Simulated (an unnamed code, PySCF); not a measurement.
Noncovalent pair: C2H2 (SMILES C#C) (first 4 atoms) with H4OSi (SMILES O[SiH3]); geometry from B3LYP-D3(BJ)/def2-TZVP, rigid monomers moved along the line of their centres of mass till C1···H7 is 4.18 Å.
(charge 0, multiplicity 1):
```xyz
10

C      0.135     0.803     0.537
C      0.225    -0.389     0.456
H      0.058     1.861     0.606
H      0.309    -1.446     0.381
O     -1.297    -0.213     5.356
Si    -0.005    -0.160     6.379
H     -1.108    -0.141     4.412
H      0.950    -1.268     6.124
H     -0.553    -0.285     7.745
H      0.743     1.117     6.259
```

Monomers are frozen at their geometry in the pair; levels with a basis set take the counterpoise correction. Rows marked so take none.

Correlated levels freeze the cores. CBS(a, b) extrapolates the correlation energy as X⁻³ and adds the Hartree–Fock energy of set b. Rows in 6-31G*, STO-3G carry no dispersion term and start afresh at each structure (6-31G* with six Cartesian d functions).

Codes used: the unnamed code with Gaussian orbitals; PySCF for 6-31G* rows, STO-3G rows, the dispersion terms. Values without a source in brackets are computed.

```tsv
level	interaction energy (meV)
HF/STO-3G (no counterpoise)	-9.2
HF/aug-cc-pV(D+d)Z	-26.4
PBE/def2-TZVPPD	-26.1
PBE0/def2-TZVPPD	-25.8
PBE0-D4/def2-TZVPPD	-33.0
M06-2X/6-31G* (no counterpoise)	-30.6
wB97X-V/def2-TZVPPD	-30.7
SCS-MP2/aug-cc-pV(D+d)Z	…
MP2/CBS(aug-cc-pV(D+d)Z, aug-cc-pV(T+d)Z) + ΔCCSD(T)/aug-cc-pV(D+d)Z	…
```

What belongs in the gaps?


- SCS-MP2/aug-cc-pV(D+d)Z, interaction energy (meV): -27.6
- MP2/CBS(aug-cc-pV(D+d)Z, aug-cc-pV(T+d)Z) + ΔCCSD(T)/aug-cc-pV(D+d)Z, interaction energy (meV): -29.8
